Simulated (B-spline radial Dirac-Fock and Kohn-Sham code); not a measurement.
# The Ho-like isoelectronic sequence (67 electrons), Z = 79 to 86

Method: ΔSCF Dirac-Fock with Breit, self-energy and vacuum polarisation, finite nucleus, configuration average. Computed with an atomic code on a B-spline grid. Binding energies in eV, tabulated ground configurations ([Kr] 4d10 4f14 5s2 5p5 throughout). Correlation energy is missing from these numbers.

```csv
ion,4s,4p1/2,4d5/2,outermost level,NIST ionisation energy
Au¹²⁺,1006.2,886.6,574.6,275.2 (5p),275 ± 14
Hg¹³⁺,1072.7,949.7,623.8,305.7 (5p),307 ± 15
Tl¹⁴⁺,1141.7,1015.3,675.0,337.5 (5p),340 ± 17
Pb¹⁵⁺,1213.2,1083.4,728.1,370.5 (5p),374 ± 19
Bi¹⁶⁺,1287.3,1153.9,782.9,404.9 (5p),409 ± 20
Po¹⁷⁺,?,?,?,?,?
At¹⁸⁺,1442.9,1302.4,898.1,477.5 (5p),481 ± 24
Rn¹⁹⁺,1524.5,1380.4,958.4,515.7 (5p),520 ± 30
```

Problem. Fill in the row of Po¹⁷⁺.

Solution. 4s 1363.8, 4p1/2 1226.9, 4d5/2 839.6, outermost 440.6 (5p), NIST 444 ± 22 eV.

NIST's values are for the lowest levels; a dash marks a value that is missing or belongs to another shell. Their kind here: theoretical. Where a p, d or f shell is open in either ion the computed value averages over both j values and all terms, while the table refers to the lowest levels; that difference holds spin-orbit splitting (largest in heavy or highly charged ions), term energies where several electrons share open shells, and correlation, and it can reach 10 % or more.
